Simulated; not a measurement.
Results of a calculation; reference values are marked as such.
The astatine anion At- inside a hard spherical wall (all orbitals vanish at R), configuration held at [Rn] and not refilled when levels cross. Level of theory: scalar-relativistic Kohn-Sham, LDA (Slater exchange, Perdew-Wang correlation), spin-polarised, spherical densities, point nucleus (a radial shooting solver on a logarithmic mesh with Libxc functionals). Eigenvalues in eV for spin up, with the zero of energy where the potential of the charges vanishes at infinity; a dash marks a level that is unbound or too diffuse for the functional's potential to be trusted. A positive occupied level is held by the wall or, in an anion where self-interaction has pushed it up, behind a barrier. The pressure on the wall is -dE/dV.

R (bohr)  E (hartree)  kinetic (hartree)    e(5p)    e(5d)    e(6s)   e(6p)  e(7s, empty)  e(6d, empty)  pressure (GPa)
15        -22856.0816          26123.005  -109.46  -32.300  -12.451  -0.182         2.834         4.039        0.000227
10        -22856.0799          26123.017  -109.31  -32.155  -12.317  -0.061         4.061         6.167          0.0354
8         -22856.0708          26123.074  -108.86  -31.711  -11.919   0.300         5.667         7.937           0.380
3.5       -22854.1993          26131.062  -92.201  -15.809    2.132  17.271        55.248        38.638             531
3         -22851.9737          26139.766  -82.620   -6.935   11.993  30.316        90.253        58.788            1760
2         -22827.7095          26227.177  -30.667   44.686   92.522  132.62        321.06        193.65           37800

Time and hardware: 6 timed runs behind this needed 0.29 to 0.34 s of wall time each (median 0.3 s), on one thread (processor not recorded).
